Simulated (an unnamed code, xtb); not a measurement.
One start, two levels: [C2H7OSi]− (intended: bonds 6 C–H, 2 C–Si, 1 H–Si, 1 O–Si), bond C1-H7 stretched by 1.4 A.

```xyz
11

C      0.6542    -1.0043     0.8578
Si    -0.7566     0.1836     0.2938
C      0.0814     1.2370    -1.0801
O     -1.4467     0.9723     1.4168
H      1.5048    -1.0263     0.1783
H      1.0291    -0.6980     1.8339
H     -0.1698    -3.3395     1.1074
H     -1.6382    -0.7316    -0.5211
H      0.9040     1.8293    -0.6799
H     -0.6404     1.9351    -1.5031
H      0.4784     0.6424    -1.9032
```
Charge -1, spin multiplicity 1.

With GFN2-xTB in xtb the first stationary point (minimum) lies 398.5 kJ/mol below the start; the intended bonds are there; point group Cs.

Question: What does PBE0/def2-TZVPD, restricted (unnamed code) give from the same start?

Answer: The same connectivity: the first stationary point (minimum) lies 461.9 kJ/mol below the start; the intended bonds are there; point group Cs.
Bonds (Å): C1–Si2 1.914, C1–H5 1.097, C1–H6 1.096, C1–H7 1.095, Si2–C3 1.914, Si2–O4 1.564, Si2–H8 1.536, C3–H9 1.096, C3–H10 1.095, C3–H11 1.097; angles (°): Si2–C1–H5 112.1, Si2–C1–H6 110.5, Si2–C1–H7 110.1, H5–C1–H6 108.3, H5–C1–H7 108.1, H6–C1–H7 107.6, C1–Si2–C3 103.8, C1–Si2–O4 115.6, C1–Si2–H8 101.9, C3–Si2–O4 115.6, C3–Si2–H8 101.9, O4–Si2–H8 116.0, Si2–C3–H9 110.5, Si2–C3–H10 110.1 (the first ones only).  Bonds are judged by distance (1.2 times the sum of covalent radii, 1.32 for bridging hydrogen, 1.5 where pieces are held stiffly; atoms across a flat four-ring of two O, N, S or halogen bridges, and doubly bridged s-block atoms, are not joined).
